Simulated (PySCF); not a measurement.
In(SMe2)Me3 (`C[S](C)->[In]([CH3])([CH3])[CH3]`). Level of theory: PBE0-D3(BJ)/def2-SVP geometry optimisation, gas phase, def2 core potentials past Kr (PySCF).

```
atom  x, y, z in Å
In1   -0.4545    0.0373   -1.1596
S2    -0.5038    0.0187    1.6422
C3     0.6758    1.3327    2.0104
C4     0.5036   -1.4432    1.9575
H5     1.5869    1.2180    1.4064
H6     0.9216    1.3406    3.0818
H7     0.1862    2.2795    1.7445
H8     1.4171   -1.4271    1.3464
H9     0.7585   -1.5141    3.0246
H10   -0.1038   -2.3127    1.6711
C11    1.7278    0.0669   -1.3495
H12    1.9992   -0.0122   -2.4146
H13    2.2014   -0.7841   -0.8340
H14    2.1697    1.0001   -0.9669
C15   -1.5396    1.9212   -1.3504
H16   -1.9450    2.0382   -2.3676
H17   -0.8836    2.7822   -1.1491
H18   -2.3880    1.9541   -0.6494
C19   -1.4809   -1.8790   -1.3671
H20   -1.9131   -1.9749   -2.3756
H21   -2.3065   -1.9621   -0.6432
H22   -0.7930   -2.7250   -1.2149
```

Q: Which two atoms are farthest apart?

A: H9···H16, 7.00 Å; the next longest distance is 6.99 Å.

Q: Where is the centre of mass (commonest isotopes), and what is the radius of gyration?

A: Mass 221.993 u; centre at (-0.310, 0.021, -0.371) Å; Rg = √(Σ m r²/M) = 1.845 Å. As Ia + Ib + Ic = 2 Σ m r², the three principal moments sum to 1510.8 u·Å².

Q: Give the dihedral angles S2–In1–C19–H22, C4–S2–C3–H6, S2–In1–C11–H12.

A: S2–In1–C19–H22 -80° (synclinal); C4–S2–C3–H6 -67° (synclinal); S2–In1–C11–H12 175° (antiperiplanar). Dihedral signs follow IUPAC: positive where, seen along the central bond, the front bond turns clockwise onto the rear one.

Q: What is the repulsion energy of the bare nuclei, Σ ZA·ZB/RAB?

A: 862.71 Eh over 231 pairs, with full nuclear charges and distances in bohr; the largest single term is 148.05 Eh (In1 with S2).

Q: What are the angles S2–In1–C19, In1–S2–C4, H5–C3–H6, S2–C4–H8, S2–C4–H9, H12–C11–H13, In1–C19–H21, In1–C19–H22?

A: From the scalar product of the two bond vectors; for S2–In1–C19 it is -0.4951 Å² over 2.8023 × 2.1837 Å², cos θ = -0.0809. S2–In1–C19 94.6°; In1–S2–C4 99.8°; H5–C3–H6 110.5°; S2–C4–H8 110.8°; S2–C4–H9 110.6°; H12–C11–H13 106.9°; In1–C19–H21 110.9°; In1–C19–H22 111.6°.

Q: How far are the heavy atoms from their best plane (unweighted least squares)?

A: 1.006 Å rms; In1 0.14, S2 0.89, C3 0.02, C4 0.01, C11 2.25, C15 0.89, C19 0.65 Å (magnitudes).

Q: Write the matrix of distances between heavy atoms (Å, lower triangle).

A: 
```
In1   0.000
S2    2.802  0.000
C3    3.606  1.804  0.000
C4    3.581  1.803  2.782  0.000
C11   2.191  3.733  3.741  3.836  0.000
C15   2.182  3.694  4.068  5.142  3.757  0.000
C19   2.184  3.689  5.136  3.896  3.753  3.801  0.000
```

Stationary, but not proved a minimum.

Timing: the PBE0-D3(BJ)/def2-SVP geometry optimisation behind this (22 atoms in its input) needed 7.5 min on one thread of Intel Xeon Platinum 8259CL, with a peak memory of 0.87 GiB. The host was shared with other jobs, which can slow a run.
